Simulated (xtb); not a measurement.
C₆H₇, charge +1, singlet, from a rough starting geometry (a state made from the parent by changing its charge); GFN2-xTB in xtb.

xtb was given this input:
```
$ xtb mol.xyz --gfn 2 --chrg 1 --opt vtight --json

# file mol.xyz
13

C      0.66115981    -1.33037904     0.30037973
C     -0.60780854    -1.46682054     0.49012752
C     -1.23985816    -0.24038163    -0.25265076
C     -0.35692661     1.05589823     0.01901393
C      1.11450727     0.83394153    -0.11235879
C      1.70936537    -0.37094984     0.11037701
H     -1.16516486    -2.27154572     0.80082133
H     -1.32622631    -0.39964878    -1.36300368
H     -2.20854267    -0.10207408     0.12599031
H     -0.68995174     1.83882422    -0.74275978
H     -0.57699754     1.43367482     1.02358361
H      1.74712661     1.64754196    -0.36917246
H      2.71798409    -0.61573072    -0.04679197
```

### Question
Write the output that xtb gives for this input, abridged.

### Answer

```
   ID    Z sym.   atoms
    1    6 C      1-6
    2    1 H      7-13

           -------------------------------------------------
          |                Calculation Setup                |
           -------------------------------------------------

           -------------------------------------------------
          |                 G F N 2 - x T B                 |
           -------------------------------------------------

          ...................................................
          :                      SETUP                      :
          :.................................................:
          :  # basis functions                  31          :
          :  # atomic orbitals                  31          :
          :  # shells                           19          :
          :  # electrons                        30          :
          :  max. iterations                   250          :
          :  Hamiltonian                  GFN2-xTB          :
          :  restarted?                      false          :
          :  GBSA solvation                  false          :
          :  PC potential                    false          :
          :  electronic temp.          300.0000000     K    :
          :  accuracy                    1.0000000          :
          :  -> integral cutoff          0.2500000E+02      :
          :  -> integral neglect         0.1000000E-07      :
          :  -> SCF convergence          0.1000000E-05 Eh   :
          :  -> wf. convergence          0.1000000E-03 e    :
          :  Broyden damping             0.4000000          :
          :  net charge                          1          :
          :  unpaired electrons                  0          :
          ...................................................

 iter      E             dE          RMSdq      gap      omega  full diag
   1    -16.0783794 -0.160784E+02  0.585E+00    2.28       0.0  T
   2    -16.0835121 -0.513274E-02  0.362E+00    1.13       1.0  T
   3    -16.0164651  0.670471E-01  0.320E+00    2.40       1.0  T
   4    -16.1282298 -0.111765E+00  0.578E-01    1.55       1.0  T
   5    -16.1310520 -0.282216E-02  0.153E-01    1.51       1.0  T
   6    -16.1312225 -0.170517E-03  0.798E-02    1.51       1.0  T
   7    -16.1312359 -0.134385E-04  0.541E-02    1.53       1.0  T
   8    -16.1312578 -0.219263E-04  0.120E-02    1.52       2.3  T
   9    -16.1312589 -0.111557E-05  0.214E-03    1.52      13.0  T
[...]
 * total energy  :   -15.8321207 Eh     change       -0.2564988E-09 Eh
 * total energy  :   -15.8426821 Eh     change       -0.1056147E-01 Eh
 * total energy  :   -15.8437643 Eh     change       -0.1082147E-02 Eh
 * total energy  :   -15.8438802 Eh     change       -0.1158693E-03 Eh
 * total energy  :   -15.8439556 Eh     change       -0.7543450E-04 Eh
 * total energy  :   -15.8439725 Eh     change       -0.1688555E-04 Eh
 * total energy  :   -15.8439836 Eh     change       -0.1110280E-04 Eh
 * total energy  :   -15.8439903 Eh     change       -0.6683638E-05 Eh
 * total energy  :   -15.8439921 Eh     change       -0.1798489E-05 Eh
 * total energy  :   -15.8439923 Eh     change       -0.2099071E-06 Eh
 * total energy  :   -15.8439924 Eh     change       -0.1410703E-06 Eh
 * total energy  :   -15.8439924 Eh     change       -0.2832237E-07 Eh
   *** GEOMETRY OPTIMIZATION CONVERGED AFTER 12 ITERATIONS ***
         :: total energy             -15.843992442564 Eh    ::
[...]
 Mol. C8AA /au·bohr⁸  :      37151.100263
 Mol. α(0) /au        :         61.011356

Wiberg/Mayer (AO) data.
largest (>0.10) Wiberg bond orders for each atom

 ---------------------------------------------------------------------------
     #   Z sym  total        # sym  WBO       # sym  WBO       # sym  WBO
 ---------------------------------------------------------------------------
     1   6 C    3.772 --     2 C    2.044     6 C    1.307     3 C    0.164
                             5 C    0.116
     2   6 C    3.964 --     1 C    2.044     7 H    0.915     3 C    0.791
                             5 C    0.147
     3   6 C    3.934 --     4 C    1.015     8 H    0.955     9 H    0.934
                             2 C    0.791     1 C    0.164
     4   6 C    3.986 --     5 C    1.055     3 C    1.015    10 H    0.940
                            11 H    0.920
     5   6 C    3.953 --     6 C    1.634     4 C    1.055    12 H    0.936
                             2 C    0.147     1 C    0.116
     6   6 C    3.969 --     5 C    1.634     1 C    1.307    13 H    0.911
     7   1 H    0.971 --     2 C    0.915
     8   1 H    0.987 --     3 C    0.955
     9   1 H    0.981 --     3 C    0.934
    10   1 H    0.985 --     4 C    0.940
    11   1 H    0.985 --     4 C    0.920
    12   1 H    0.982 --     5 C    0.936
    13   1 H    0.976 --     6 C    0.911
 ---------------------------------------------------------------------------

Topologies differ in total number of bonds
Writing topology from bond orders to xtbtopo.mol

molecular dipole:
                 x           y           z       tot (Debye)
 q only:        0.049      -0.300       0.069
   full:        0.115      -0.501       0.121       1.342
molecular quadrupole (traceless):
                xx          xy          yy          xz          yz          zz
 q only:        5.100       2.025       1.735      -0.677      -2.014      -6.835
  q+dip:        6.792       2.651       1.627      -1.661      -2.985      -8.420
   full:        5.096       1.769       2.007      -0.917      -2.607      -7.103

optimized geometry written to: xtbopt.xyz

           -------------------------------------------------
          | TOTAL ENERGY              -15.843992442564 Eh   |
          | GRADIENT NORM               0.000047817839 Eh/α |
          | HOMO-LUMO GAP               1.512000772904 eV   |
           -------------------------------------------------

normal termination of xtb
```
